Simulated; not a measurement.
# Energy profile

The step: CH₆GaN ([CH3][GaH][NH2]) + HF → CH₅FGaN ([CH3][Ga]([NH2])[F]) + H₂; bonds formed: Ga1–F6, H2–H5; bonds broken: Ga1–H2, H5–F6 (atoms numbered as in the saddle structure below).

```tsv
atom	x (Å)	y (Å)	z (Å)
Ga1	0.0064	0.0107	0.2294
H2	1.0097	0.9759	1.3434
C3	0.1509	0.5335	-1.6384
N4	-1.4320	-0.5762	1.1730
H5	1.5445	0.1050	1.2676
F6	1.6929	-0.9786	0.8382
H7	1.2008	0.5744	-1.9304
H8	-0.2938	1.5181	-1.7959
H9	-0.3647	-0.1820	-2.2816
H10	-1.3111	-0.9630	2.0950
H11	-2.2035	-1.0176	0.6997
```

Electronic energies by CCSD(T) at an estimated basis limit (MP2 extrapolated from triple and quadruple zeta, plus CCSD(T) − MP2 in triple zeta), on PBE0-D4/def2-TZVP structures; CH7FGaN, singlet; no counterpoise correction. Basis: def2-TZVPP and def2-QZVPP; cores frozen in the correlated methods. Filled d shells of the heavier atoms are correlated. The def2 sets are not built for correlating such inner shells, so the correlated values are less sure here. Extrapolation: Hartree–Fock as exp(−7.88 √X), correlation as X^−2.97.

Task: Give the profile in kJ/mol, counted from the separated reactants. (Judge from chemistry; the value comes from the calculation.)

Result: Computed:
```json
{"point": "separated: CH6GaN (linked as [CH3][GaH][NH2]; Ga1, H2, C3, N4, H7, H8, H9, H10, H11; singlet) + HF (H5, F6; singlet)", "kJ/mol": "0.0"}
{"point": "start structure", "kJ/mol": "-14.0"}
{"point": "saddle", "kJ/mol": "40.8"}
{"point": "end structure", "kJ/mol": "-82.2"}
{"point": "separated: CH5FGaN (linked as [CH3][Ga]([NH2])[F]; Ga1, C3, N4, F6, H7, H8, H9, H10, H11; singlet) + H2 (H2, H5; singlet)", "kJ/mol": "-77.6"}
```

T1 diagnostic: at most 0.013.

For scale, one of the runs: CCSD(T)/def2-TZVPP, 239 basis functions, launched by `dft run in.yaml --threads 8 --pin off --events-out ev --progress --plain --max-ram 19148MiB`. Time: 21 s of wall clock on 8 CPU threads of an Intel Xeon 6975P-C; the host was shared. Peak host memory: 5.3 GiB.
